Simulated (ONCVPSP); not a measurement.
**Cutoff test, americium (Am), ONCV**

| Property | Result |
| --- | --- |
| Element | Am |
| Generator | ONCVPSP 4.0.1 |
| Type | optimised norm-conserving Vanderbilt (ONCV) |
| Functional | PBE |
| Relativity | scalar-relativistic |
| Frozen core | [Xe] 4f14 5d10 |
| Valence charge | 17 |
| Reference configuration | 5f7 6s2 6p6 7s2 |
| Partial waves | 6s+7s: rc 2.40 bohr, ncon 4, nbas 8, qcut 4.8 1/bohr, 2 projectors; 6p: rc 2.35 bohr, ncon 3, nbas 8, qcut 5.8 1/bohr, 2 projectors, debl 0.7 Ha; d scattering state at 0.03 Ha: rc 2.35 bohr, ncon 4, nbas 9, qcut 3.5 1/bohr, 2 projectors, debl 0.6 Ha; 5f: rc 1.65 bohr, ncon 4, nbas 9, qcut 8.7 1/bohr, 2 projectors, debl 1.5 Ha |
| Local potential | polynomial inside 1.35 bohr (lpopt 5, dvloc0 3 Ha) |
| Core correction | none |

In the p channel the program set the typed energies aside and used -0.840, 0.250 Ha. In the d channel the program set the typed energies aside and used 0.050, 0.650 Ha.

Question: For each optimised wave give the share of its norm inside rc, the residual kinetic energy above qcut (Ha) and the cutoffs (Ha) for errors of 10, 1, 0.1 and 0.01 mHa per electron.

Answer:

```
         wave  norm inside rc  residual KE  10 mHa  1 mHa  0.1 mHa  0.01 mHa
           6s           0.976      1.0e-05     4.8    8.1      9.8      12.2
           7s           0.087      1.8e-05     2.6    7.7     10.0      13.7
           6p           0.854      5.0e-07     4.1   10.0     12.7      14.5
p projector 2           0.114      7.6e-07     3.8    9.7     12.8      14.8
d projector 1           0.471      3.0e-04     4.0    5.4      7.8      17.2
d projector 2           0.229      4.3e-04     4.2    5.6      8.0      17.2
           5f           0.750      3.2e-04    30.6   35.4     70.7     130.9
f projector 2           0.151      5.3e-04    31.1   36.5     54.3     134.9
```

The occupied waves need 35 Ha and 71 Ha for 1 and 0.1 mHa. Note: no bound ghost flagged; GHOST(+) flagged for s at 2.15 eV, p at 94.3 eV. 1 of 4 tests not solved or not reliable.

Cost: the ONCVPSP run behind this took 6.9 s on one thread (processor not recorded).
